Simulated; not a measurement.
Ag(CO)Me (C₂H₃AgO), relaxed as a singlet with RKS PBE-D4/def2-SVP, starting from the GFN2-xTB geometry. Force threshold 0.02 eV/Å.

In the def2 sets Ag takes a core potential; there is no spin–orbit coupling.

Start:

| atom | x (Å) | y (Å) | z (Å) |
| --- | --- | --- | --- |
| Ag1 | 0.0528 | -0.4619 | -1.0453 |
| C2 | -1.7346 | -0.1659 | -1.9535 |
| O3 | -2.6815 | 0.3406 | -1.5628 |
| C4 | 0.9748 | -0.0034 | 0.8597 |
| H5 | 1.2162 | -0.8833 | 1.4615 |
| H6 | 0.2744 | 0.5972 | 1.4529 |
| H7 | 1.8979 | 0.5767 | 0.7875 |

```csv
step,energy (eV),largest force component (eV/Å),SCF passes
1,-8160.4571,0.926,27
2,-8160.6076,1.739,36
3,-8160.6646,1.859,36
4,-8160.7437,1.488,36
5,-8160.7772,0.521,37
6 (rejected),-8160.7487,3.061,35
7,-8160.7848,0.282,35
8,-8160.8014,0.188,31
9,-8160.8048,0.070,31
10,-8160.8062,0.046,30
11,-8160.8067,0.100,29
12,-8160.8070,0.173,29
13 (rejected),-8160.8062,0.478,31
14,-8160.8074,0.010,30
15 (rejected),-8160.8074,0.147,30
16,-8160.8075,0.039,29
17,-8160.8075,0.046,29
18,-8160.8075,0.048,29
19,-8160.8075,0.025,30
20,-8160.8075,0.001,23
```

Force components are those of the run's own axes.

End:

```csv
atom,x (Å),y (Å),z (Å)
Ag1,-0.453,-0.008,-0.417
C2,-1.945,-0.021,-1.777
O3,-2.792,-0.024,-2.546
C4,1.078,0.011,0.985
H5,1.334,-1.021,1.305
H6,0.783,0.586,1.886
H7,1.994,0.477,0.565
```

By distances, no bond broke or formed. The bond that changes most is Ag1–C4, from 2.17 to 2.08 Å (atoms count from 1).

The force fell under the threshold at step 14, but the optimiser went on. No frequencies were taken in this run, so the end may be a saddle point.

Run time 38 s (4 threads of Intel Xeon on a shared host).
